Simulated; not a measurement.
H6GeSi2, SMILES `[SiH3][Ge][SiH3]` (lower singlet) (charge 0, multiplicity 1). This singlet lies 0.32 eV below the relaxed triplet at the level frozen-core SC-NEVPT2@CASSCF(2e,2o)/cc-pVTZ.

Cartesian coordinates (Å):
SMILES: [Ge]([SiH3])[SiH3]
```xyz
9

Si     1.6595     0.0216     0.2443
Ge     0.2822     0.8663    -1.5787
Si    -1.6430     0.0315    -0.3410
H      1.1373    -1.1669     0.9771
H      1.6369     1.1861     1.1861
H      3.0801    -0.2394    -0.1203
H     -2.9373     0.6779    -0.6954
H     -1.5199     0.0103     1.1444
H     -1.6958    -1.3875    -0.8164
```
Charge 0, multiplicity 1.

The restricted HF start is unstable towards unrestricted orbitals.

Question: Give the natural occupations of the active orbitals, the CASSCF energy and the corrected energy for frozen-core SC-NEVPT2@CASSCF(2e,2o)/cc-pVTZ // PBE0-D3(BJ)/def2-TZVP.

Answer: 
| Item | Result |
|---|---|
| natural occupations | 1.93, 0.07 |
| CASSCF energy | -2656.7638 Ha |
| corrected energy | -2657.1733 Ha |
